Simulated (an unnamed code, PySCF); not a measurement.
Gas-phase reaction (SMILES): CCCCC=O → [CH2]CCCC=O + H atom; the C-H bond at the site shown breaks (other sites are not compared here).

Structures are relaxed separately at B3LYP-D3(BJ)/def2-TZVP in the unnamed code, one conformer each, not searched for the lowest. Cores are frozen in the correlated levels unless marked. Open shells are spin-unrestricted. No spin-orbit coupling. Non-relativistic. CBS(X,Y): correlation extrapolated as X^-3; Hartree-Fock from the larger set. [CCSD(T)-MP2]/basis is that difference in the basis named. Thermal terms are rigid-rotor harmonic-oscillator values from B3LYP-D3(BJ) frequencies (unnamed code or PySCF) at 298.15 K and 1 atm. 1 Eh = 627.5095 kcal/mol. Atoms have translation alone.

```csv
species,"E, RI-MP2/CBS(cc-pVTZ,cc-pVQZ)+[CCSD(T)-MP2]/cc-pVTZ (unnamed code) (Eh)","E, PBE/def2-TZVPD (unnamed code) (Eh)",H - E (Eh)
CCCCC=O,-271.44686,-271.51757,0.14950
[CH2]CCCC=O,-270.77176,-270.85063,0.13473
H atom,-0.49995,-0.49962,0.00236
```

Problem. Work out ΔE and ΔH at 298.15 K at the first level, then ΔH at the second.

Solution. 
1. ΔE = [(-270.77176) + (-0.49995)] - [(-271.44686)] = 0.17515 Eh = 109.9 kcal/mol at RI-MP2/CBS(cc-pVTZ,cc-pVQZ)+[CCSD(T)-MP2]/cc-pVTZ.
2. The terms H - E add up to -0.01241 Eh, so ΔH = (0.17515 + (-0.01241))×627.5095 = 102.1 kcal/mol.
3. At PBE/def2-TZVPD the same steps give ΔE = 105.0 and ΔH = 97.2 kcal/mol, a shift of -4.9 from the first level.
4. These values are not checked against measurement here, since the tables used lack a sound gas-phase enthalpy of formation for at least one species.
